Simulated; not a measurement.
`CCB(N)Br` + H₂O → `CCB(O)Br` + NH₃  (formal hydrolysis of a B–N bond)

Calculated with an electronic-structure code (gas phase, PBE0-D4/def2-TZVP geometries, no zero-point term in ΔE). CCSD(T)/CBS is the MP2 limit (def2-TZVPP, def2-QZVPP) plus CCSD(T) − MP2 in def2-TZVPP, frozen cores. This one scheme is used for every species. Functionals use def2-TZVPP. B3LYP here is the variant with VWN-RPA as its local correlation; programs differ in this. HSE06 is defined as in plane-wave codes. For Br outer-core shells are correlated without core-valence functions, which leaves a few kJ/mol of doubt a bond. Scalar relativity is left out up to krypton. Each species was taken in one conformer, which may not be the lowest.

`CCB(N)Br`:

```xyz
12

C     0.661    1.368    0.729
C    -0.101    0.654   -0.387
B     0.018   -0.908   -0.359
N    -1.068   -1.769   -0.319
Br    1.788   -1.735   -0.394
H     1.724    1.121    0.697
H     0.564    2.453    0.645
H     0.287    1.078    1.715
H     0.281    0.999   -1.356
H    -1.159    0.942   -0.360
H    -0.980   -2.771   -0.315
H    -2.015   -1.431   -0.297
```

H₂O:

Cartesian coordinates in Å:
```
O 0.070 0.086 -0.373
H -0.783 -0.061 0.041
H 0.712 -0.026 0.332
```

`CCB(O)Br`:

Cartesian coordinates in Å:
```
C -0.103 -0.706 -1.272
C -0.030 -0.501 0.238
B -0.070 0.980 0.751
O 0.625 1.442 1.809
Br -1.217 2.288 -0.099
H -0.103 -1.768 -1.527
H -1.010 -0.259 -1.683
H 0.747 -0.242 -1.777
H 0.858 -1.001 0.644
H -0.886 -1.004 0.712
H 1.191 0.771 2.204
```

NH₃:

Z-matrix (Å, degrees):
```
N
H 1 1.013
H 1 1.013 2 107.1
H 1 1.013 2 107.1 3 -114.5
```

```csv
level,ΔE (kcal/mol),difference from CCSD(T)/CBS
LDA (SPW92),-0.2,-0.2
PBE-D4,-0.4,-0.4
revPBE-D4,-0.1,-0.1
BLYP-D4,-0.8,-0.8
PBE0-D4,-0.1,-0.1
B3LYP-D4,-0.6,-0.6
r2SCAN0-D4,-0.7,-0.7
HSE06-D4,-0.1,-0.1
BHLYP-D4,-0.6,-0.6
CAM-B3LYP-D4,-0.8,-0.8
ωB97X-V,-0.9,-0.9
ωB97M-V,-0.8,-0.8
B2PLYP,-1.0,-1.0
PBE-QIDH,-0.2,-0.2
PBE,-0.9,-0.9
revPBE,-1.2,-1.2
BLYP,-1.7,-1.7
r2SCAN,-1.3,-1.3
PBE0,-0.5,-0.5
B3LYP,-1.3,-1.3
r2SCANh,-1.1,-1.1
HSE06,-0.5,-0.5
BHLYP,-1.1,-1.1
CAM-B3LYP,-1.2,-1.2
LC-ωPBE,-0.5,-0.5
RPA@PBE/def2-TZVPP,-1.0,-1.0
HF/def2-SVP,-2.5,-2.5
MP2/def2-SVP,-2.0,-2.0
CCSD/def2-SVP,-2.2,-2.2
CCSD(T)/def2-SVP,-2.3,-2.3
HF/def2-TZVPP,-1.7,-1.7
MP2/def2-TZVPP,0.0,0.0
SCS-MP2/def2-TZVPP,-0.5,-0.5
CCSD/def2-TZVPP,-0.7,-0.7
CCSD(T)/def2-TZVPP,-0.6,-0.6
MP2/def2-QZVPP,0.3,0.3
SCS-MP2/def2-QZVPP,-0.1,-0.1
HF/CBS(def2),-1.7,-1.7
MP2/CBS(def2),0.6,0.6
CCSD/CBS(def2),0.0,0.0
CCSD(T)/CBS,0.0,0
```

Largest T1 diagnostic among the species: 0.010.

At CCSD(T), def2-SVP lies −2.3 kcal/mol from the extrapolated value and def2-TZVPP −0.6 kcal/mol. In def2-TZVPP, CCSD(T) changes the Hartree–Fock value by +1.1 kcal/mol (the triples alone add +0.0 kcal/mol) and MP2 changes it by +1.7 kcal/mol.

CCSD(T)/CBS has its own doubt, a few kJ/mol and more with outer-core shells, so smaller differences from it don't rank the levels.

Wall times of runs on species here (3 to 12 atoms): BLYP-D4/def2-TZVPP single point (4 runs), 0.2 to 2.9 s each; PBE-D4/def2-TZVPP single point (4 runs), 0.25 to 3.2 s each; LC-wPBE/def2-TZVPP single point (3 runs), 0.75 to 3.4 s each; wB97X-V/def2-TZVPP single point (4 runs), 0.5 to 10 s each; PBE0-D4/def2-TZVP relaxation (4 runs), 0.8 to 50 s each; CCSD(T)/def2-TZVPP single point (4 runs), 0.3 s to 6.1 min each. They ran on 2 to 4 threads of AMD EPYC 7R13 or Arm Neoverse V2 (where recorded). Some hosts were shared, so the times are rough. The program was a development build.
